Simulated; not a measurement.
Values are calculated unless marked as measured or tabulated.
Neutral bohrium inside a hard spherical wall (all orbitals vanish at R), configuration held at [Rn] 5f14 6d5 7s2 and not refilled when levels cross. Code: a radial shooting solver on a logarithmic mesh with Libxc functionals. Model: scalar-relativistic Kohn-Sham, PBE, spin-polarised, spherical densities, finite nucleus; open shells are filled with parallel spins first (spin-orbit coupling, left out, can overturn this in heavy ions); Fermi nuclear charge, rms radius 5.97 fm (estimated from 0.836 A^(1/3) + 0.57 fm). Eigenvalues in eV for spin up, with the zero of energy where the potential of the charges vanishes at infinity; a dash marks a level that is unbound or too diffuse for the functional's potential to be trusted. A positive occupied level is held by the wall or, in an anion where self-interaction has pushed it up, behind a barrier. The pressure on the wall is -dE/dV.

R (bohr)  E (hartree)  kinetic (hartree)    e(6p)    e(5f)   e(7s)   e(6d)  e(7p, empty)  e(7d, empty)  pressure (GPa)
free      -41479.9261          52902.815  -44.257  -35.999  -8.004  -5.297        -1.401             -               0
10        -41479.9259          52902.818  -44.239  -35.982  -7.990  -5.281        -1.277         2.810         0.00632
8         -41479.9232          52902.844  -44.104  -35.843  -7.885  -5.162        -0.875         4.847           0.134
7         -41479.9156          52902.909  -43.834  -35.564  -7.668  -4.924        -0.282         6.935           0.650
6         -41479.8872          52903.112  -43.129  -34.827  -7.063  -4.302         1.079        10.707            3.34
5         -41479.7769          52903.768  -41.356  -32.926  -5.320  -2.684         4.475        18.284            19.1
3         -41476.9609          52916.333  -26.197  -15.536  20.991  15.122        47.031        84.700            1340
2.5       -41472.3715          52935.643  -12.661   -0.475  53.844  33.844        93.742        145.86            5700
2         -41457.1132          52996.391   21.471   32.317  141.71  81.483        207.18        282.96           32300
1.5       -41391.4266          53234.950   140.54   119.58  422.52  238.80        541.15        658.15          280000

Time and hardware: 10 timed runs behind this took 0.41 to 0.53 s of wall time each (median 0.46 s), on one thread (processor not recorded).
